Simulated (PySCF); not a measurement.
# Checking a proposed structure

A compound C8H16 gives the data below (simulated from a calculation) and was assigned the structure `C=C(C)C(C)(C)CC`.

¹³C{¹H} NMR (computed): δ 142.4 (C), 130.4 (C), 34.9 (CH), 24.2 (CH3), 22.7 (CH3), 21.7 (CH3, 2C), 14.9 (CH3).

¹H NMR (300 MHz, computed): δ 2.69 (sept, 1H), 1.87 (s, 3H), 1.75 (s, 3H), 1.56 (s, 3H), 0.97 (d, 6H).

Level of theory: coordinates at the GFN2-xTB level, σ from GIAO-PBE0/pcSseg-1, in PySCF 2.14 (non-relativistic, fast rotation and ring inversion assumed for equivalent nuclei, no solvent model, one computed conformer).

References, each an isolated molecule treated in the same way: ¹H (31.72 ppm), ¹³C (186.93 ppm) vs TMS.

(1) Compare with the shifts computed for the proposed structure, pairing carbons in order of shift.

(2) Which isomer fits?

Results:

(1) Atom-mapped SMILES (the numbers label the heavy atoms): `[CH2:1]=[C:2]([CH3:3])[C:4]([CH3:5])([CH3:6])[CH2:7][CH3:8]`; H(Xn) means a hydrogen on atom n.

```
atom  computed for proposal  given list  difference
  C2                  161.0       142.4       +18.6
  C1                  117.6       130.4       -12.8
  C4                   41.3        34.9        +6.4
  C7                   36.5        24.2       +12.3
  C5                   29.8        22.7        +7.1
  C6                   29.8        21.7        +8.1
  C3                   22.5        21.7        +0.8
  C8                   11.1        14.9        -3.8
```

The rms difference is 10.2 ppm and the largest +18.6 ppm at C2 (fully substituted alkene carbon). The carbon types in order of shift don't match either: C, CH2, C, CH2, CH3, CH3, CH3, CH3 for the proposal against C, C, CH, CH3, CH3, CH3, CH3, CH3 in the data. The proposal doesn't fit.

(2) `CC(C)=C(C)C(C)C`.

1. Carbon types of the structure: 2 × C, 1 × CH, 5 × CH3, which accounts for all hydrogens.
2. δC 142.4, 130.4: fully substituted alkene carbon; the olefinic region.
3. δC 24.2, 22.7, 14.9: allylic methyl carbon; a saturated carbon with 1 carbon neighbour and no heteroatom attached.
4. δC 21.7: methyl carbon; a saturated carbon with 1 carbon neighbour and no heteroatom attached.
5. δH 1.87, 1.75, 1.56: hydrogen on an allylic methyl carbon; allylic position.

Other isomers checked: C[C@@H]1CCC[C@H](C)C1 (rms 47.5 ppm).

The shifts were computed for this structure.

Shifts are as computed. Against solution values, carbons near 30 ppm lie about +3 ppm off and those near 130 ppm about +5 ppm. Of 1211 compounds with measured shifts, 218 miss one by over three times the rms of a fit or turn the order of signals round; such compounds aren't used in these exercises. Multiplicities follow the n + 1 count of equivalent neighbours, as no J values were calculated; m marks all less simple cases, F and P coupling included.

Time and hardware: 3 timed runs behind this (PBE0/pcSseg-1 NMR shielding; inputs of 24 atoms) took 31 to 59 s of wall time each, on one thread (processor not recorded).
